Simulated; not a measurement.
A set of 12 reactions (substitution), with CCSD(T)/CBS values in kJ/mol:

```json
{"reaction": "`O=CCC(F)(F)F` + HBr → `O=CCBr` + `FC(F)F`", "ΔE": "33.6"}
{"reaction": "`FC(Cl)CBr` + HCl → `ClCBr` + `FCCl`", "ΔE": "52.2"}
{"reaction": "`[CH3][Al]([CH3])[OH]` + `BCO` → `BCOC` + `[CH3][AlH][OH]`", "ΔE": "84.6"}
{"reaction": "`[NH2][GeH]([OH])[CH2]F` + HCl → `[NH2][GeH]([OH])[CH2]Cl` + H–F", "ΔE": "-47.9"}
{"reaction": "`COC(CCl)(OC)OC` + CH₃OH → `COC(OC)(OC)OC` + `CCl`", "ΔE": "-21.9"}
{"reaction": "`BNC(C)O` + `[F][Ge][SH]` → `C[S][Ge][F]` + `BNCO`", "ΔE": "31.1"}
{"reaction": "`C#CC[CH2][GeH3]` + HCl → `C#CCCCl` + GeH₄", "ΔE": "42.0"}
{"reaction": "`CCCCCC(C)(C)C` + `[OH][Al]([F])[O][SiH3]` → `C[O][Al]([F])[O][SiH3]` + `CCCCC(C)(C)C`", "ΔE": "59.7"}
{"reaction": "`C=C(C)[SeH]` + `N=CS` → `C=C(C)SC=N` + H₂Se", "ΔE": "-3.9"}
{"reaction": "`N=C(F)C=O` + `OC[SiH2]S` → `O=COC[SiH2]S` + `N=CF`", "ΔE": "-50.4"}
{"reaction": "`C#CC=[Se]` + H₂Te → `[Se]=C[TeH]` + `C#C`", "ΔE": "2.2"}
{"reaction": "`C[CH](C)[AlH][SH]` + `[OH][SnH]([Cl])[Cl]` → `C[O][SnH]([Cl])[Cl]` + `C[CH2][AlH][SH]`", "ΔE": "45.9"}
```

Calculated with an electronic-structure code (gas phase, PBE0-D4/def2-TZVP geometries, no zero-point term in ΔE). CCSD(T)/CBS is the MP2 limit (def2-TZVPP, def2-QZVPP) plus CCSD(T) − MP2 in def2-TZVPP, frozen cores. This one scheme is used for every species. DFT in def2-TZVPP. B3LYP here is the variant with VWN-RPA as its local correlation; programs differ in this. Elements past krypton have def2 core potentials. For Br, Ge, Se, Sn, Te outer-core shells are correlated without core-valence functions, which leaves a few kJ/mol of doubt a bond. Scalar relativity is left out up to krypton. One conformer a species, not always the lowest. Close contacts that the SMILES don't draw, and that count in the energies: O···B 1.68 Å in `BCO`.

Task: Give the mean, mean absolute and largest difference (level minus CCSD(T)/CBS, kJ/mol) for: PBE-D4, PBE0-D4, B3LYP-D4, ωB97X-V, ωB97M-V, B2PLYP, r2SCAN, PBE0, HF/def2-TZVPP, MP2/def2-TZVPP, SCS-MP2/def2-TZVPP, CCSD/def2-TZVPP, HF/def2-QZVPP, MP2/CBS(def2). (Estimate.)

Result: Computed: 
```csv
level,mean,mean absolute,largest
PBE-D4,-2.1,6.6,11.4
PBE0-D4,-0.9,4.5,14.0
B3LYP-D4,-3.6,8.0,14.5
ωB97X-V,-1.2,6.4,14.8
ωB97M-V,0.5,4.2,12.2
B2PLYP,-2.8,6.7,12.0
r2SCAN,-1.2,6.5,14.2
PBE0,-1.5,6.1,15.6
HF/def2-TZVPP,-7.4,15.0,-48.7
MP2/def2-TZVPP,1.5,3.6,7.7
SCS-MP2/def2-TZVPP,-0.6,2.5,-5.9
CCSD/def2-TZVPP,0.9,3.9,9.5
HF/def2-QZVPP,-7.8,15.2,-49.6
MP2/CBS(def2),0.5,4.5,-11.2
```

The largest T1 diagnostic in the set is 0.016, for `C#CC=[Se]` (customary mark 0.02).

CCSD(T)/CBS is a level of theory with its own doubt, and the functionals carry their triple-zeta basis error, so these figures describe this set and don't rank the functionals.

Wall times of runs on species here (2 to 29 atoms): PBE-D4/def2-TZVPP single point (46 runs), 0.2 to 15 s each on 2 to 6 threads, plus one NVIDIA H100 GPU for 7 of the runs; wB97X-V/def2-TZVPP single point (46 runs), 0.4 to 22 s each on 2 to 6 threads, plus one NVIDIA H100 GPU for 7 of the runs; MP2/def2-QZVPP single point (31 runs), 3.4 to 55 s each on 2 to 6 threads, plus one NVIDIA H100 GPU for 8 of the runs; PBE0-D4/def2-TZVP vibrational analysis (31 runs), 1.2 s to 6.4 min each on 2 to 4 threads. They ran on various AMD EPYC, Arm Neoverse and Intel Xeon processors (where recorded). Some hosts and some GPUs were shared with other jobs. The program was a development build.
